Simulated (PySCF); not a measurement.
# Heteronuclear NMR

Geometry (Å), atoms numbered from 1 in this order:
```xyz
15

C     3.2450    0.2632   -0.0234
C     1.9773    0.6107   -0.1867
C     0.8769   -0.3187    0.1516
O     1.0098   -1.4353    0.5884
O    -0.3115    0.2467   -0.0929
C    -1.4652   -0.5437    0.1912
C    -2.6974    0.2718   -0.1520
H     4.0600    0.9244   -0.2634
H     3.4909   -0.7129    0.3624
H     1.6714    1.5728   -0.5686
H    -1.4165   -1.4658   -0.3994
H    -1.4509   -0.8216    1.2514
H    -3.5906   -0.3086    0.0589
H    -2.7173    1.1842    0.4379
H    -2.6865    0.5407   -1.2049
```

Computed data (PySCF): geometry from GFN2-xTB, σ from GIAO-PBE0/pcSseg-1. Fast rotation and ring inversion assumed for equivalent nuclei, one computed conformer, no relativistic terms, no solvent.

Task: Where does $^{17}$O resonate?

Result: 
```json
{"atoms": "O4", "environment": "ester carbonyl oxygen", "σ (ppm)": "-73.7", "δ (ppm)": "333.8"}
{"atoms": "O5", "environment": "ester alkoxy oxygen", "σ (ppm)": "113.2", "δ (ppm)": "163.6"}
```

Shieldings were converted by a linear fit to measured shifts: $^{17}$O (scatter 10.7 ppm rms, 12.2 ppm with the 3 outliers that the fit left out vs liquid water, solution or neat liquid). A few per cent of atoms miss by over 2 rms, more outside the fitted compound classes.

On a 400 MHz spectrometer $^{17}$O resonates near 54.2 MHz, so 1 ppm is 54.2 Hz.

The PBE0/pcSseg-1 NMR shielding run behind this (15 atoms in its input) needed 14 s (wall time) on one thread (processor not recorded).
